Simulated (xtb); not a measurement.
xtb input (GFN1-xTB):

```bash
xtb mol.xyz --gfn 1 --sp --chrg 2 --uhf 0
```
mol.xyz:
```
2

O     -0.00000000    -0.00000000    -0.51622979
O      0.00000000     0.00000000     0.51622979
```

Output:

```
           -------------------------------------------------
          |                Calculation Setup                |
           -------------------------------------------------

           -------------------------------------------------
          |                 G F N 1 - x T B                 |
           -------------------------------------------------

        Reference                      10.1021/acs.jctc.7b00118
      * Hamiltonian:
        H0-scaling (s, p, d)           1.850000    2.250000    2.000000
        zeta-weighting                 0.000000
      * Dispersion:
        s8                             2.400000
        a1                             0.630000
        a2                             5.000000
        s9                             0.000000
      * Repulsion:
        kExp                           1.500000
        rExp                           1.000000
      * Coulomb:
        alpha                          2.000000
        third order                    atomic
        anisotropic                    false
      * Halogen bond correction:
        rad-scale                      1.300000
        damping                        0.440000

          ...................................................
          :                      SETUP                      :
          :.................................................:
          :  # basis functions                   8          :
          :  # atomic orbitals                   8          :
          :  # shells                            4          :
          :  # electrons                        10          :
          :  # halogen bonds                     0          :
          :  max. iterations                   250          :
          :  Hamiltonian                  GFN1-xTB          :
          :  restarted?                      false          :
          :  GBSA solvation                  false          :
          :  PC potential                    false          :
          :  electronic temp.          300.0000000     K    :
          :  accuracy                    1.0000000          :
          :  -> integral cutoff          0.2500000E+02      :
          :  -> integral neglect         0.1000000E-07      :
          :  -> SCF convergence          0.1000000E-05 Eh   :
          :  -> wf. convergence          0.2000000E-04 e    :
          :  Broyden damping             0.4000000          :
          :  net charge                          2          :
          :  unpaired electrons                  0          :
          ...................................................

 iter      E             dE          RMSdq      gap      omega  full diag
   1     -7.2912803 -0.729128E+01  0.273E-01    7.23       0.0  T
   2     -7.2912803 -0.175744E-10  0.164E-01    7.23       1.0  T
   3     -7.2912803 -0.988898E-11  0.984E-06    7.23    7188.2  T
   4     -7.2912803  0.621725E-14  0.166E-13    7.23  100000.0  T

   *** convergence criteria satisfied after 4 iterations ***

         #    Occupation            Energy/Eh            Energy/eV
      -------------------------------------------------------------
         1        2.0000           -1.9960948             -54.3165
         2        2.0000           -1.8253748             -49.6710
         3        2.0000           -1.7903461             -48.7178
         4        2.0000           -1.7903461             -48.7178
         5        2.0000           -1.6674550             -45.3738 (HOMO)
         6                         -1.4018429             -38.1461 (LUMO)
         7                         -1.4018429             -38.1461
         8                          0.1109848               3.0201
      -------------------------------------------------------------
                  HL-Gap            0.2656121 Eh            7.2277 eV
             Fermi-level           -1.5346489 Eh          -41.7599 eV

 SCC (total)                   0 d,  0 h,  0 min,  0.002 sec
 SCC setup                      ...        0 min,  0.000 sec (  7.230%)
 Dispersion                     ...        0 min,  0.000 sec (  4.313%)
 classical contributions        ...        0 min,  0.000 sec (  3.621%)
 integral evaluation            ...        0 min,  0.000 sec ( 15.404%)
 iterations                     ...        0 min,  0.001 sec ( 47.639%)
 molecular gradient             ...        0 min,  0.000 sec ( 12.331%)
 printout                       ...        0 min,  0.000 sec (  8.674%)

         :::::::::::::::::::::::::::::::::::::::::::::::::::::
         ::                     SUMMARY                     ::
         :::::::::::::::::::::::::::::::::::::::::::::::::::::
         :: total energy              -7.233190202394 Eh    ::
         :: gradient norm              0.166605688900 Eh/a0 ::
         :: HOMO-LUMO gap              7.227673799474 eV    ::
         ::.................................................::
         :: SCC energy                -7.291280277723 Eh    ::
         :: -> electrostatic           0.986036347721 Eh    ::
         :: repulsion energy           0.058189549882 Eh    ::
         :: dispersion energy         -0.000099474553 Eh    ::
         :: halogen bond corr.         0.000000000000 Eh    ::
         :: add. restraining           0.000000000000 Eh    ::
         :: total charge               2.000000000000 e     ::
         :::::::::::::::::::::::::::::::::::::::::::::::::::::

           -------------------------------------------------
          |                Property Printout                |
           -------------------------------------------------

    * Orbital Energies and Occupations

         #    Occupation            Energy/Eh            Energy/eV
      -------------------------------------------------------------
         1        2.0000           -1.9960948             -54.3165
         2        2.0000           -1.8253748             -49.6710
         3        2.0000           -1.7903461             -48.7178
         4        2.0000           -1.7903461             -48.7178
         5        2.0000           -1.6674550             -45.3738 (HOMO)
         6                         -1.4018429             -38.1461 (LUMO)
         7                         -1.4018429             -38.1461
         8                          0.1109848               3.0201
      -------------------------------------------------------------
                  HL-Gap            0.2656121 Eh            7.2277 eV
             Fermi-level           -1.5346489 Eh          -41.7599 eV

  Mulliken/CM5 charges         n(s)   n(p)   n(d)
     1O     1.00000  1.00000   1.647  3.353  0.000
     2O     1.00000  1.00000   1.647  3.353  0.000

Wiberg/Mayer (AO) data.
largest (>0.10) Wiberg bond orders for each atom

 ---------------------------------------------------------------------------
     #   Z sym  total        # sym  WBO       # sym  WBO       # sym  WBO
 ---------------------------------------------------------------------------
     1   8 O    3.000 --     2 O    3.000
     2   8 O    3.000 --     1 O    3.000
 ---------------------------------------------------------------------------

Topologies differ in total number of bonds
Writing topology from bond orders to xtbtopo.mol

 dipole moment from electron density (au)
     X       Y       Z
   0.0000  -0.0000   0.0000  total (Debye):    0.000

           -------------------------------------------------
          | TOTAL ENERGY               -7.233190202394 Eh   |
          | GRADIENT NORM               0.166605688900 Eh/α |
          | HOMO-LUMO GAP               7.227673799474 eV   |
           -------------------------------------------------

------------------------------------------------------------------------
Note: The following floating-point exceptions are signalling: IEEE_DENORMAL
normal termination of xtb
------------------------------------------------------------------------
 total:
 SCF:
```
